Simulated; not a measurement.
Program: an electronic-structure code. Geometries: PBE0-D4/def2-TZVP. ΔE: electronic, gas phase. CCSD(T)/CBS adds triple-zeta CCSD(T) − MP2 to the extrapolated MP2 energy (def2 sets, frozen cores). This one scheme is used for every species. DFT in def2-TZVPP. Each species was taken in one conformer, which may not be the lowest.

Reaction (substitution at a C–C bond): `CC(C)[CH2][AlH2]` + `[CH3][Al]([OH])[F]` → `CC(C)[O][Al]([CH3])[F]` + `[CH3][AlH2]`

`CC(C)[CH2][AlH2]`:

Cartesian coordinates in Å:
```
C 1.255 -0.485 0.646
C -0.228 -0.174 0.500
C -1.065 -1.415 0.777
C -0.521 0.414 -0.882
Al 0.378 2.105 -1.295
H 1.485 -0.907 1.627
H 1.574 -1.209 -0.111
H 1.869 0.415 0.529
H -0.484 0.580 1.257
H -0.871 -1.817 1.776
H -0.838 -2.201 0.050
H -2.133 -1.195 0.703
H -1.603 0.586 -0.997
H -0.276 -0.324 -1.659
H 0.561 2.585 -2.801
H 0.897 3.044 -0.118
```

`[CH3][Al]([OH])[F]`:

Z-matrix (Å, degrees):
```
C
Al 1 1.930
H 1 1.094 2 110.7
H 1 1.093 2 110.7 3 -118.2
H 1 1.091 2 111.9 3 120.8
O 2 1.689 1 120.6 3 61.4
F 2 1.654 1 121.2 3 -118.5
H 6 0.956 2 123.8 1 -179.9
```

`CC(C)[O][Al]([CH3])[F]`:

Cartesian coordinates in Å:
```
C -0.993 0.496 2.071
C -0.826 -0.398 0.859
C -2.002 -0.292 -0.094
O 0.378 -0.054 0.212
Al 1.193 -0.424 -1.206
C 2.859 0.440 -1.658
F 0.551 -1.560 -2.225
H -1.079 1.540 1.758
H -1.891 0.227 2.632
H -0.130 0.407 2.732
H -0.751 -1.439 1.203
H -2.104 0.737 -0.451
H -1.865 -0.950 -0.955
H -2.934 -0.573 0.403
H 3.641 -0.296 -1.862
H 2.750 1.044 -2.564
H 3.202 1.094 -0.854
```

`[CH3][AlH2]`:

Cartesian coordinates in Å:
```
C -0.651 -0.071 0.610
Al 0.771 0.051 -0.719
H -0.312 -0.517 1.549
H -1.013 0.936 0.853
H -1.515 -0.635 0.249
H 2.290 0.191 -0.270
H 0.430 0.044 -2.272
```

| level | ΔE (kcal/mol) | difference from CCSD(T)/CBS |
| --- | --- | --- |
| LDA (SPW92) | 4.9 | -1.2 |
| CAM-B3LYP-D4 | 2.9 | -3.2 |
| B2PLYP | 4.0 | -2.1 |
| r2SCAN | 3.8 | -2.3 |
| CAM-B3LYP | 2.5 | -3.6 |
| MP2/def2-SVP | 4.5 | -1.6 |
| CCSD/def2-SVP | 2.7 | -3.4 |
| CCSD(T)/def2-SVP | 2.9 | -3.2 |
| HF/def2-QZVPP | 1.4 | -4.7 |
| MP2/CBS(def2) | 7.8 | 1.7 |
| CCSD(T)/CBS | 6.1 | 0 |

Largest T1 diagnostic among the species: 0.012.

In def2-TZVPP, CCSD(T) changes the Hartree–Fock value by +4.1 kcal/mol (the triples alone add +0.3 kcal/mol) and MP2 changes it by +5.8 kcal/mol. At CCSD(T), def2-SVP lies −3.2 kcal/mol from the extrapolated value and def2-TZVPP −0.6 kcal/mol. Leaving LDA and LC-ωPBE aside and taking each functional with its dispersion term where it has one, the values, not all of them listed here, spread over 2.9 kcal/mol, from CAM-B3LYP-D4 to PBE-QIDH.

CCSD(T)/CBS has its own doubt, a few kJ/mol and more with outer-core shells, so smaller differences from it don't rank the levels.

Wall times of runs on species here (7 to 17 atoms): PBE0-D4/def2-TZVPP single point (4 runs), 1.2 to 31 s each on 2 to 4 threads, plus one NVIDIA H100 GPU for one of the runs; B3LYP-D4/def2-TZVPP single point (4 runs), 1.7 to 16 s each on 2 to 4 threads, plus one NVIDIA H100 GPU for one of the runs; MP2/def2-QZVPP single point (3 runs), 9.5 to 68 s each on 2 to 4 threads, plus one NVIDIA H100 GPU for one of the runs; LC-wPBE/def2-TZVPP single point, 30 s on one NVIDIA H100 GPU, with 3 threads; PBE0-D4/def2-TZVP vibrational analysis (3 runs), 36 s to 8.3 min each on 2 to 4 threads; CCSD(T)/def2-QZVPP single point, 6.2 min on 2 threads. The processor wasn't recorded. Some GPUs were shared with other jobs. The program was a development build.
